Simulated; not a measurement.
`[CH3][Ge]([SiH3])([Cl])[Cl]` + `C1=NC1` → `[CH3][GeH]([Cl])[Cl]` + `[SiH3]C1=NC1` at 500 K and 1 bar (formal exchange of groups at a Ge–Si bond).

Computed with an electronic-structure code on PBE0-D4/def2-TZVP structures; ΔE is electronic, products minus reactants. CBS: MP2 limit from def2 TZ/QZ plus the TZ coupled-cluster correction, frozen cores. For Ge outer-core shells are correlated without core-valence functions, which leaves a few kJ/mol of doubt a bond. Scalar relativity is left out up to krypton.

```
                      species  CCSD(T)/CBS energy (Eh)  H − E (kJ/mol)  S (J/(mol·K))
`[CH3][Ge]([SiH3])([Cl])[Cl]`              -3326.51325           227.8          488.2
                     `C1=NC1`               -132.51911           141.1          274.3
       `[CH3][GeH]([Cl])[Cl]`              -3036.22487           166.1          401.1
               `[SiH3]C1=NC1`               -422.80550           197.0          356.6
```

H − E and S are ideal-gas, rigid-rotor, harmonic terms from PBE0-D4/def2-TZVP. 1 Eh = 2625.50 kJ/mol, R = 8.31446 J/(mol·K).

Problem. By hand: ΔE, ΔH, ΔS and ΔG.

Solution. ΔE = (-3036.22487) + (-422.80550) − (-3326.51325) − (-132.51911) = 0.00199 Eh = 5.2 kJ/mol. Δ(H − E) = 166.1 + 197.0 − 227.8 − 141.1 = -5.8, so ΔH = -0.6 kJ/mol. ΔS = 401.1 + 356.6 − 488.2 − 274.3 = -4.8 J/(mol·K). ΔG = -0.6 − 500 × (-4.8)/1000 = 1.8 kJ/mol.

Problem. By hand: the equilibrium constant, and the temperature at which ΔG would vanish if ΔH and ΔS stayed fixed.

Solution. log₁₀ K = −ΔG/(RT ln 10) = -0.2. ΔG = 0 at ΔH/ΔS = 125 K, though so small a ΔH makes that figure unsure.

TΔS isn't small against ΔH here. The sign of ΔG lies within the doubt. A doubt of 5 kJ/mol in ΔE shifts log₁₀ K by 0.5 here. These are equilibria of isolated gas molecules and say nothing of rates. Largest T1 diagnostic: 0.012 (customary marks: 0.02 for closed shells, 0.045 for open ones).

Wall times of runs on species here (6 to 11 atoms): PBE0-D4/def2-TZVP relaxation (4 runs), 5.5 to 22 s each on 2 to 4 threads, plus one NVIDIA H100 GPU for one of the runs; PBE0-D4/def2-TZVP vibrational analysis (4 runs), 30 to 95 s each on 2 to 4 threads, plus one NVIDIA H100 GPU for one of the runs. They ran on various AMD EPYC, Arm Neoverse and Intel Xeon processors. The hosts and some GPUs were shared, and the program was a development build.
